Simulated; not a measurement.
Values are calculated unless marked as measured or tabulated.
Spin polarisation of the 5f4 shell in the uranium ion U2+. Start: [Rn] 5f(up 2, down 2); electrons of 5f are moved from spin down to spin up, other shells keep equal spins. Level of theory: non-relativistic Kohn-Sham, PBEsol, spin-polarised, spherical densities, point nucleus (a radial shooting solver on a logarithmic mesh with Libxc functionals).

moment (Bohr magnetons)	E - E(0) (eV)	e(5f up) (eV)	e(5f down) (eV)	6p down minus up (eV)	6s down minus up (eV)	5d down minus up (eV)
0	0.000	-18.008	-18.008	0.000	0.000	0.000
1	-0.138	-18.271	-17.720	0.359	0.443	0.545
2	-0.551	-18.508	-17.406	0.720	0.887	1.091
3	-1.239	-18.719	-17.066	1.083	1.333	1.636
4	-2.204	-18.904	-16.697	1.450	1.784	2.182

At moment 4 the spin-polarisation energy is -2.204 eV and the 5f exchange splitting 2.208 eV, that is 0.552 eV per Bohr magneton; E = -I m^2/4 would give I = 0.551 eV.

Timing: 5 timed runs behind this took 0.27 to 0.28 s of wall time each (median 0.28 s), on one thread (processor not recorded).
